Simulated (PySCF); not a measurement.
**From computed data to an observable: oscillator strength and radiative lifetime**

In(H)2(Cl)(OH2) (ClH4InO), SMILES O.[Cl][InH2] (of its parts, which are bonded in the computed structure), neutral, multiplicity 1.

The structure is a stationary point at PBE-D3(BJ)/def2-SVP. The def2 effective core potentials stand for the cores of In; spin–orbit coupling is left out.

PySCF 2.14.0 with TDDFT-B3LYP/def2-SVPD puts the first singlet state with f over 0.02 at 6.14 eV (vertical), with the transition dipole (-0.017, -0.056, -0.440) in atomic units.

Question: Find the oscillator strength, the wavelength and the radiative lifetime that this transition would have in vacuum if emission retraced absorption.

Answer: 
|μ|² = 0.1970 au, so |μ| = 1.13 D. ΔE = 6.14/27.211 = 0.2256 hartree. f = (2/3) ΔE |μ|² = 0.030 (the program prints 0.030).
λ = 1239.84/6.14 = 202 nm; ν = 49522 cm⁻¹.
Einstein's coefficient A = 0.6670 ν² f s⁻¹ (ν in cm⁻¹) = 4.8e7 s⁻¹, so τ = 1/A = 21 ns. This state is S2; the lower singlet has f = 0.003. The figure is the radiative limit of this one transition; relaxation, internal conversion, crossing to triplets and a medium change what is measured.
